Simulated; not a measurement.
Reactions of CH$_{4}$FNOSi (`OC(F)=N[SiH3]`).

Computed with an electronic-structure code on PBE0-D4/def2-TZVP structures; ΔE is electronic, products minus reactants. CBS: MP2 limit from def2 TZ/QZ plus the TZ coupled-cluster correction, frozen cores. Double bonds are as drawn, so ΔE can hold a change between cis and trans. DFT in def2-TZVPP. For Se outer-core shells are correlated without core-valence functions, which leaves a few kJ/mol of doubt a bond. Scalar relativity is left out up to krypton. Each species was taken in one conformer, which may not be the lowest.

```csv
reaction,ωB97X-V (eV),B2PLYP (eV),MP2/CBS(def2) (eV),r2SCAN-D4 (eV),CCSD(T)/CBS(def2) (eV)
`O/C(F)=N/[SiH3]` + `OC(O)=[Se]` → `OC(=[Se])O[SiH3]` + `N=C(O)F`,-0.32,-0.32,-0.36,-0.30,-0.37
`O/C(F)=N/[SiH3]` + `F[SiH2]P` → `F[SiH2]P[SiH3]` + `N=C(O)F`,0.23,0.29,0.24,0.20,0.21
`O/C(F)=N/[SiH3]` + `CB(C)N` → `CB(C)N[SiH3]` + `N=C(O)F`,0.12,0.16,0.13,0.14,0.10
`O/C(F)=N/[SiH3]` + `CB1CN1` → `CB1CN1[SiH3]` + `N=C(O)F`,-0.22,-0.23,-0.24,-0.22,-0.25
`O/C(F)=N/[SiH3]` + `O[SiH](F)F` → `F[SiH](F)O[SiH3]` + `N=C(O)F`,-0.55,-0.56,-0.53,-0.52,-0.57
`O/C(F)=N/[SiH3]` + `CC(=N)[SiH3]` → `C/C([SiH3])=N\[SiH3]` + `N=C(O)F`,0.26,0.26,0.26,0.24,0.26
```

Largest T1 diagnostic: 0.016, for `OC(=[Se])O[SiH3]`.

Wall times of runs on species here (6 to 15 atoms): PBE0-D4/def2-TZVPP single point (14 runs), 1.2 to 6 s each; PBE0-D4/def2-TZVP vibrational analysis (11 runs), 36 s to 4.8 min each. They ran on 2 to 4 threads of various AMD EPYC, Arm Neoverse and Intel Xeon processors (where recorded). Some hosts were shared with other jobs. The program was a development build.
